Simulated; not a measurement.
The numbers below are computed, except where a source is named.
Ar14+, configuration [He] 2s1.5 2p0.5 (fractional occupations, a model configuration).

Code: a radial shooting solver on a logarithmic mesh with Libxc functionals. Model: non-relativistic Kohn-Sham, OLYP, spin-unpolarised, spherical densities, point nucleus.

Energy parts (Ry):
| part | energy |
|---|---|
| total | -753.90923 |
| kinetic | 753.64660 |
| electron-nucleus | -1561.79830 |
| Hartree | 82.76747 |
| exchange-correlation | -28.52500 |

Orbitals (lengths in bohr, moments of r in powers of bohr):
| orbital | occ. | eigenvalue (Ry) | <1/r> |
|---|---|---|---|
| 1s | 2 | -279.8245 | 17.64 |
| 2s | 1.5 | -60.32093 | 4.064 |
| 2p | 0.5 | -57.45196 | 3.999 |
| 3s | 0 | -25.53203 | 1.698 |
| 3p | 0 | -24.59793 | 1.673 |
| 3d | 0 | -23.72113 | 1.646 |

The highest occupied level is 2p at -781.67 eV. Virial ratio -V/T = 2.00035. The electron density at the nucleus is 3847 e/bohr^3.

The run behind this took 0.04 s of wall time on one thread (processor not recorded).
